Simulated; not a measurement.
Molecular dynamics of C₂H₉NSi₂

The input (input.yaml):

```yaml
crystal:
  periodic: [false, false, false]
  atoms:
    - { symbol: "N", position_ang: [-1.665514, 0.620249, -0.233052] }
    - { symbol: C, position_ang: [-0.407387, -0.114153, -0.179539] }
    - { symbol: Si, position_ang: [0.280684, -0.78176, -1.763294] }
    - { symbol: C, position_ang: [0.03459, -0.585194, 1.194961] }
    - { symbol: Si, position_ang: [1.218101, 0.694982, 1.915363] }
    - { symbol: H, position_ang: [-1.612244, 1.366521, -0.94414] }
    - { symbol: H, position_ang: [-1.833924, 1.101389, 0.663202] }
    - { symbol: H, position_ang: [-0.368336, -1.991795, -2.14143] }
    - { symbol: H, position_ang: [0.106076, 0.173555, -2.803614] }
    - { symbol: H, position_ang: [1.669506, -1.045605, -1.603243] }
    - { symbol: H, position_ang: [0.526814, -1.549956, 1.129347] }
    - { symbol: H, position_ang: [-0.827774, -0.714292, 1.842331] }
    - { symbol: H, position_ang: [0.545787, 1.95653, 1.934355] }
    - { symbol: H, position_ang: [2.320622, 0.840329, 1.017555] }
magnetization:
  spin_polarized: true
basis:
  gaussian: { orbitals: STO-3G }
hamiltonian:
  xc: hf
md:
  timestep: 1.0
  n_steps: 500
  ensemble: nve
  temperature: 1500.0
  initial_velocities: maxwell_boltzmann
  seed: 123538
```

Run as:

```bash
$ dft run input.yaml --threads 1 --pin off --max-ram 2048MiB --backend cpu --events-out ev --progress --plain --runs-dir out
```

It starts from a relaxed structure.

Output, in part (step lines, the closing report, with atoms numbered from 0):

```
md step     0: t =     0.00 fs  T =  1500.0 K  F+E_penalty+E_count = -19181.80512602 eV  E_kin = 2.326680 eV  conserved = -19179.47844604 eV  (118 SCF iters)
md step     1: t =     1.00 fs  T =  1254.8 K  F+E_penalty+E_count = -19181.40235617 eV  E_kin = 1.946271 eV  conserved = -19179.45608516 eV  (27 SCF iters)
md step     2: t =     2.00 fs  T =   860.0 K  F+E_penalty+E_count = -19180.71074270 eV  E_kin = 1.334023 eV  conserved = -19179.37671973 eV  (27 SCF iters)
md step     3: t =     3.00 fs  T =   891.8 K  F+E_penalty+E_count = -19180.79155299 eV  E_kin = 1.383268 eV  conserved = -19179.40828489 eV  (28 SCF iters)
md step     4: t =     4.00 fs  T =  1151.3 K  F+E_penalty+E_count = -19181.25618097 eV  E_kin = 1.785800 eV  conserved = -19179.47038143 eV  (27 SCF iters)
md step     5: t =     5.00 fs  T =  1125.9 K  F+E_penalty+E_count = -19181.19618352 eV  E_kin = 1.746354 eV  conserved = -19179.44982933 eV  (27 SCF iters)
md step     6: t =     6.00 fs  T =   876.4 K  F+E_penalty+E_count = -19180.77328449 eV  E_kin = 1.359421 eV  conserved = -19179.41386312 eV  (28 SCF iters)
md step     7: t =     7.00 fs  T =   695.8 K  F+E_penalty+E_count = -19180.48359373 eV  E_kin = 1.079215 eV  conserved = -19179.40437880 eV  (30 SCF iters)
[... lines left out ...]
md step   497: t =   497.00 fs  T =  1025.8 K  F+E_penalty+E_count = -19181.03916753 eV  E_kin = 1.591162 eV  conserved = -19179.44800508 eV  (28 SCF iters)
md step   498: t =   498.00 fs  T =  1024.2 K  F+E_penalty+E_count = -19181.03058858 eV  E_kin = 1.588594 eV  conserved = -19179.44199455 eV  (27 SCF iters)
md step   499: t =   499.00 fs  T =   858.5 K  F+E_penalty+E_count = -19180.75867306 eV  E_kin = 1.331594 eV  conserved = -19179.42707919 eV  (29 SCF iters)
md step   500: t =   500.00 fs  T =   668.4 K  F+E_penalty+E_count = -19180.44792097 eV  E_kin = 1.036788 eV  conserved = -19179.41113336 eV  (100 SCF iters)
Total energy: -19180.44792097 eV, -704.8684601210 hartree
Atom 0 at    -1.771868    -0.007845     0.084742 Å, force     0.351717     3.503139    -1.450895 eV/Å
Atom 1 at    -0.308396    -0.113382    -0.196959 Å, force    -1.638714    -0.462001    -0.594142 eV/Å
Atom 2 at     0.288089    -0.644560    -1.900814 Å, force    -1.604522     1.806674    -1.844190 eV/Å
Atom 3 at     0.457946    -0.607691     0.981731 Å, force     0.684047     0.832215     1.628515 eV/Å
Atom 4 at     1.026220     0.938657     1.963487 Å, force     0.509749    -1.563889    -0.003332 eV/Å
Atom 5 at    -1.959992     0.840888     0.683905 Å, force     0.552911    -0.474321    -1.028811 eV/Å
Atom 6 at    -2.070504    -0.715376     0.706925 Å, force    -0.345093    -2.615999     1.462199 eV/Å
Atom 7 at    -0.643849    -0.027200    -3.091148 Å, force     2.852715    -1.402635     3.048105 eV/Å
Atom 8 at     1.757952    -0.270617    -1.913202 Å, force    -2.260364    -0.814442    -0.513987 eV/Å
Atom 9 at    -0.003339    -2.062711    -1.870835 Å, force     0.761072     0.483569    -0.407665 eV/Å
Atom 10 at     1.308153    -1.182343     0.693684 Å, force     0.923801    -0.205709    -0.276188 eV/Å
Atom 11 at    -0.125878    -1.282023     1.588666 Å, force    -0.427707    -0.006585     0.217930 eV/Å
Atom 12 at     0.281465     2.050239     1.551301 Å, force    -0.500599     0.676108    -0.267954 eV/Å
Atom 13 at     2.376175     1.160621     1.568154 Å, force     0.140988     0.243876     0.030416 eV/Å
Dipole moment:     0.235513    -0.031969     0.387683 e Å
```

The steps, from the saved trajectory:

```tsv
time (fs)	T (K)	potential energy less start (eV)	conserved less start (meV/atom)
0.0	1500	0.000	0.00
16.0	1060	0.703	1.49
32.0	491	1.624	4.22
48.0	454	1.679	4.00
64.0	888	0.986	2.67
80.0	746	1.229	4.29
96.0	711	1.299	5.39
112.0	880	1.013	3.75
128.0	898	0.974	2.88
144.0	825	1.096	3.45
160.0	499	1.615	4.45
176.0	1027	0.756	1.63
192.0	1060	0.720	2.61
208.0	649	1.387	4.80
224.0	735	1.231	3.19
240.0	818	1.093	2.50
256.0	759	1.203	3.88
272.0	747	1.233	4.65
288.0	810	1.118	3.39
304.0	893	0.984	2.97
320.0	543	1.544	4.24
336.0	448	1.705	5.20
352.0	990	0.814	1.56
368.0	1026	0.769	2.40
384.0	674	1.341	4.28
400.0	696	1.304	4.05
416.0	933	0.914	2.46
432.0	740	1.244	4.69
448.0	736	1.262	5.52
464.0	798	1.150	4.43
480.0	1033	0.763	2.79
496.0	846	1.063	3.48
```

All steps were run. The conserved energy wandered by up to 7.3 meV per atom (net 4.8 meV per atom), which is poor conservation. The temperature averaged 0.52 of the 1500 K drawn at the start: a run that starts near a minimum puts about half its kinetic energy into the potential. A run of 0.5 ps of so small a system gives no equilibrium averages. Limits of this set-up: minimal basis.

The same pairs are bonded in the first frame and the last. Pairs count as bonded within 1.25 times the sum of covalent radii (0.12 Å more for H–H).

Last frame:

```xyz
14
Properties=species:S:1:pos:R:3
N -1.772 -0.008 0.085
C -0.308 -0.113 -0.197
Si 0.288 -0.645 -1.901
C 0.458 -0.608 0.982
Si 1.026 0.939 1.964
H -1.960 0.841 0.684
H -2.071 -0.715 0.707
H -0.644 -0.027 -3.091
H 1.758 -0.271 -1.913
H -0.003 -2.063 -1.871
H 1.308 -1.182 0.694
H -0.126 -1.282 1.589
H 0.281 2.050 1.551
H 2.376 1.161 1.568
```

Run time: 11 min on 1 thread of Arm Neoverse V1 (shared host), peak memory 0.12 GiB.
